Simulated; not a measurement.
Effect of the nuclear size on neutral mendelevium, [Rn] 5f13 7s2. Method: Dirac Kohn-Sham, PBE, spin-unpolarised, spherical densities, finite nucleus; open shells are shared between the two j in proportion to 2j + 1; Fermi nuclear charge, rms radius 5.89 fm; computed with a radial shooting solver on a logarithmic mesh with Libxc functionals. The rms radius is varied about that value; shifts are against it.

| rms radius (fm) | total energy shift (eV) | density at nucleus (e/bohr^3) | 1s1/2 shift (meV) | 2s1/2 shift (meV) | 5p1/2 shift (meV) | 6s1/2 shift (meV) | 6p1/2 shift (meV) | 7s1/2 shift (meV) | 7p1/2 (empty) shift (meV) |
|---|---|---|---|---|---|---|---|---|---|
| 4.9788 | -256 | 1.497e+07 | -95900 | -17900 | -30.6 | -61.3 | -0.802 | -2.37 | 1.71 |
| 5.515 | -107 | 1.392e+07 | -40200 | -7500 | -12.9 | -25.7 | -0.342 | -0.994 | 0.718 |
| 5.8921 | 0 | 1.328e+07 | 0.000 | 0.000 | 0.000 | 0.000 | 0.000 | 0.000 | 0.000 |
| 6.1749 | 81.7 | 1.285e+07 | 30700 | 5710 | 9.85 | 19.6 | 0.267 | 0.757 | -0.547 |
| 7.1766 | 380 | 1.154e+07 | 142000 | 26500 | 46.0 | 90.8 | 1.28 | 3.51 | -2.54 |

Slopes of the eigenvalues against <r^2> in GHz/fm^2, as finite differences over the two radii next to the reference (eigenvalue slopes, not the field-shift constants of lines): 1s1/2 2220000, 2s1/2 414000, 5p1/2 712, 6s1/2 1420, 6p1/2 19.1, 7s1/2 54.9, 7p1/2 (empty) -39.7.

Timing: 5 timed runs behind this took 0.3 s of wall time each, on one thread (processor not recorded).
